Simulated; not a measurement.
## Nudged elastic band run: B₉H₂SN₉

Input:

```yaml
crystal:
  lattice:
    - [7.53, 0.0, 0.0]
    - [-3.765, 6.521171, 0.0]
    - [0.0, 0.0, 11.0]
  atoms:
    - { symbol: B, position: [-0.0189019, -0.0180496, 0.07533773] }
    - { symbol: "N", position: [0.2036307, 0.09309372, 0.07649162] }
    - { symbol: B, position: [-0.01858737, 0.3153532, 0.07513578] }
    - { symbol: "N", position: [0.20364137, 0.42644216, 0.07511747] }
    - { symbol: B, position: [-0.01846476, 0.64861461, 0.07503347] }
    - { symbol: "N", position: [0.20365335, 0.75975272, 0.074459] }
    - { symbol: B, position: [0.31490037, -0.01825263, 0.07516767] }
    - { symbol: "N", position: [0.536971, 0.09310371, 0.07504151] }
    - { symbol: B, position: [0.31483631, 0.31563548, 0.07550335] }
    - { symbol: "N", position: [0.53696374, 0.42644792, 0.07541933] }
    - { symbol: B, position: [0.31474733, 0.64867797, 0.07486883] }
    - { symbol: "N", position: [0.5369626, 0.75976359, 0.07498564] }
    - { symbol: B, position: [0.64804796, -0.01804247, 0.07502718] }
    - { symbol: "N", position: [0.87027698, 0.09310615, 0.07495791] }
    - { symbol: B, position: [0.64813508, 0.3153052, 0.07519154] }
    - { symbol: "N", position: [0.87030249, 0.42645232, 0.07516353] }
    - { symbol: B, position: [0.6479487, 0.64867429, 0.07515283] }
    - { symbol: "N", position: [0.87027678, 0.75976458, 0.07557436] }
    - { symbol: S, position: [1.09338333, 0.93239674, 0.41401962] }
    - { symbol: H, position: [1.16314416, 1.03043732, 0.30605381] }
    - { symbol: H, position: [0.92211929, 0.78257177, 0.35993439] }
basis:
  ecutwfc: 420.0
kpoints:
  mp_grid: { grid: [2, 2, 1] }
hamiltonian:
  xc: pbesol
scf:
  occupations: { method: fermi_dirac, width: 0.02 }
  lower_state_search: "off"
neb:
  images: 5
  f_tol: 0.05
  initial_path: idpp
  max_iterations: 38
  final_atoms:
    - { symbol: B, position: [-0.0032188, 0.00112748, 0.08605497] }
    - { symbol: "N", position: [0.21572683, 0.11890789, 0.08117589] }
    - { symbol: B, position: [-0.0032202, 0.35155607, 0.085967] }
    - { symbol: "N", position: [0.21572626, 0.45271529, 0.08111517] }
    - { symbol: B, position: [-0.00436397, 0.67572781, 0.12270043] }
    - { symbol: "N", position: [0.21823884, 0.7870676, 0.08175144] }
    - { symbol: B, position: [0.32565174, 0.00501138, 0.07670693] }
    - { symbol: "N", position: [0.54893445, 0.11882667, 0.07273751] }
    - { symbol: B, position: [0.32703662, 0.34146637, 0.08140204] }
    - { symbol: "N", position: [0.54900997, 0.45245559, 0.0814056] }
    - { symbol: B, position: [0.32565755, 0.67654233, 0.07668376] }
    - { symbol: "N", position: [0.54894012, 0.78600722, 0.07275124] }
    - { symbol: B, position: [0.65071431, 0.00330389, 0.07939608] }
    - { symbol: "N", position: [0.88146707, 0.11868908, 0.1070125] }
    - { symbol: B, position: [0.66181193, 0.34235424, 0.07951673] }
    - { symbol: "N", position: [0.88105404, 0.45068984, 0.08525384] }
    - { symbol: B, position: [0.66181515, 0.6753572, 0.0795774] }
    - { symbol: "N", position: [0.88105855, 0.78626421, 0.08537102] }
    - { symbol: S, position: [1.02058459, 0.6879301, 0.30452187] }
    - { symbol: H, position: [0.87764633, 1.11689026, 0.202012] }
    - { symbol: H, position: [0.8173571, 0.58560922, 0.33143199] }
  order_check: true
```

Run as:

```bash
$ dft run input.yaml --threads 1 --pin off --max-ram 3072MiB --backend cpu --events-out ev --progress --plain --runs-dir out
```

Output, in part (warnings, iteration lines):

```
NEB end point (image 0): max|allowed force component| = 1.262e-2 eV/Å (the criterion of neb.relax_end_points is 1.000e-2)
NEB end point (image 6): max|allowed force component| = 2.274e-2 eV/Å (the criterion of neb.relax_end_points is 1.000e-2)
NEB iter   1: max|band force component| = 3.261e0 eV/Å  barrier→ = 4.6020 eV  barrier← = 2.6445 eV  Δτ_max = 0.2000 Å  (58 SCF iters)
NEB iter   2: max|band force component| = 3.170e0 eV/Å  barrier→ = 3.7090 eV  barrier← = 1.7515 eV  Δτ_max = 0.2000 Å  (41 SCF iters)
NEB iter   3: max|band force component| = 4.309e0 eV/Å  barrier→ = 3.2488 eV  barrier← = 1.2913 eV  Δτ_max = 0.1026 Å  (39 SCF iters)
NEB iter   4: max|band force component| = 2.128e0 eV/Å  barrier→ = 2.9339 eV  barrier← = 0.9764 eV  Δτ_max = 0.2000 Å  (38 SCF iters)
NEB iter   5: max|band force component| = 1.939e0 eV/Å  barrier→ = 2.6077 eV  barrier← = 0.6502 eV  Δτ_max = 0.1007 Å  (37 SCF iters)
NEB iter   6: max|band force component| = 1.402e0 eV/Å  barrier→ = 2.5098 eV  barrier← = 0.5523 eV  Δτ_max = 0.2000 Å  (37 SCF iters)
NEB iter   7: max|band force component| = 8.755e-1 eV/Å  barrier→ = 2.3785 eV  barrier← = 0.4210 eV  Δτ_max = 0.2000 Å  (36 SCF iters)
NEB iter   8: max|band force component| = 1.582e0 eV/Å  barrier→ = 2.3554 eV  barrier← = 0.3979 eV  Δτ_max = 0.0998 Å  (35 SCF iters)
[... lines left out ...]
NEB iter  17: max|band force component| = 1.306e-1 eV/Å  barrier→ = 2.3627 eV  barrier← = 0.4052 eV  CI = image 4  Δτ_max = 0.0756 Å  (31 SCF iters)
NEB iter  18: max|band force component| = 6.015e-2 eV/Å  barrier→ = 2.3615 eV  barrier← = 0.4040 eV  CI = image 4  Δτ_max = 0.0645 Å  (33 SCF iters)
NEB iter  19: max|band force component| = 7.984e-2 eV/Å  barrier→ = 2.3607 eV  barrier← = 0.4032 eV  CI = image 4  Δτ_max = 0.0322 Å  (29 SCF iters)
```

The forces met the threshold. Neighbouring images differ by up to 1.9 eV, so the band resolves the path poorly. By the program's own check the climbing image is of a kind that is not told: the force calls were inconclusive, a negative curvature could not be distinguished from the path's own, the only one lies far off the path, or fixed occupations may fill a level only in part (lowest curvatures found: -2.03 and 0.31 eV/Å²). Limits of this set-up: slab without dipole correction, no dispersion correction for a molecule that may bind weakly.

Final band (atoms are numbered from 1 in the order of the input):

```csv
image,path coordinate (Å),energy (eV),S19–H20 (Å),B5–S19 (Å),N14–H20 (Å)
0,0.00,0.00,1.36,4.17,3.55
1,1.25,0.01,1.36,4.24,3.32
2,2.51,0.01,1.36,4.22,2.70
3,3.76,0.48,1.43,3.22,2.07
4,5.02,2.36,2.82,2.45,1.05
5,5.85,2.03,3.52,2.03,1.05
6,6.69,1.96,4.04,2.01,1.05
```

The run took 30 min on 1 thread of Arm Neoverse V1, on a shared host, peak memory 1 GiB.
